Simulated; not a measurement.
# Energy profile

The step: CH₅B ([BH2][CH3]) + CH₂O ([CH2][O]) → C₂H₇BO ([BH2][O][CH2][CH3]); bonds formed: C2–C6; dative contacts that become bonds: B1–O5; bonds broken: B1–C2 (atoms numbered as in the saddle structure below).

```tsv
atom	x (Å)	y (Å)	z (Å)
B1	0.0449	-0.7601	-0.5862
C2	0.6999	0.7690	-0.3443
H3	-0.3587	-0.7568	-1.7137
H4	0.7541	-1.6461	-0.1986
O5	-1.4475	-1.0034	0.1798
C6	-0.9216	-0.1876	0.9687
H7	0.0981	1.5864	-0.7433
H8	1.1017	1.0576	0.6290
H9	1.5658	0.6452	-1.0033
H10	-1.3234	0.8261	1.0762
H11	-0.2131	-0.5303	1.7358
```

Electronic energies by CCSD(T) at an estimated basis limit (MP2 extrapolated from triple and quadruple zeta, plus CCSD(T) − MP2 in triple zeta), on PBE0-D4/def2-TZVP structures; C$_{2}$H$_{7}$BO, singlet; no counterpoise correction. Computed with an electronic-structure code (basis: def2-TZVPP and def2-QZVPP); correlated methods freeze the cores. Extrapolation: Hartree–Fock as exp(−7.88 √X), correlation as X^−2.97.

Task: Give the profile in kcal/mol, counted from the separated reactants. (An estimate is asked for; the value comes from the calculation.)

Result: By the calculation:
```tsv
point	kcal/mol
separated: CH$_{5}$B (linked as [BH2][CH3]; B1, C2, H3, H4, H7, H8, H9; singlet) + CH$_{2}$O (linked as [CH2][O]; O5, C6, H10, H11; singlet)	0.00
start structure	-12.15
saddle	10.87
end structure	-53.52
```

T1 diagnostic: at most 0.016.

For scale, one of the runs: CCSD(T)/def2-TZVPP, 222 basis functions, launched by `dft run in.yaml --threads 4 --pin off --events-out ev --progress --plain --max-ram 9574MiB`. The run took 70 s on 4 CPU threads of an Arm Neoverse V1 (shared host), with 3.7 GiB of host memory at its peak.
